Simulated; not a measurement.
The protactinium ion Pa2+, 89 electrons, occupied as [Rn] 5f1 6d1 7p1 (not the ground configuration). Method: Dirac Kohn-Sham, PBE, spin-unpolarised, spherical densities, finite nucleus; open shells fill j = l - 1/2 first; Fermi nuclear charge, rms radius 5.6995 fm; computed with a radial shooting solver on a logarithmic mesh with Libxc functionals.

Radial electron density D(r) = 4 pi r^2 rho(r):

r (bohr),D(r) (e/bohr)
0.002713,70.83
0.003183,82.61
0.003736,94.94
0.004384,107.3
0.005145,118.8
0.006037,128.7
0.007085,136.0
0.008314,139.9
0.009757,139.9
0.01136,136.7
0.01333,131.1
0.01564,125.6
0.01836,123.1
0.02154,126.4
0.02528,136.4
0.02967,151.4
0.03481,166.6
0.04085,175.2
0.04794,172.7
0.05626,160.4
0.06602,146.4
0.07748,141.7
0.09019,150.1
0.1058,165.0
0.1242,169.4
0.1458,152.8
0.1711,124.0
0.2007,104.9
0.2356,107.7
0.2764,119.8
0.3244,118.2
0.3807,95.48
0.4467,66.01
0.5243,46.61
0.6152,39.49
0.7162,35.96
0.8405,29.42
0.9863,21.15
1.157,14.78
1.358,11.20
1.594,8.828
1.871,6.412
2.195,4.017
2.576,2.215
3.023,1.195
3.547,0.7104
4.163,0.4484
4.846,0.2638
5.687,0.1217
6.674,0.04190
7.832,0.01003
9.191,0.001563
10.79,0.0001497

D(r) has 4 maxima, at r = 0.00901, 0.0429, 0.119, 0.297 bohr, and minima at 0.0184, 0.0756, 0.212 bohr, inside which lie 2.07, 10.94, 30.15 electrons.

Cost: the run behind this needed 0.16 s on one thread (processor not recorded).
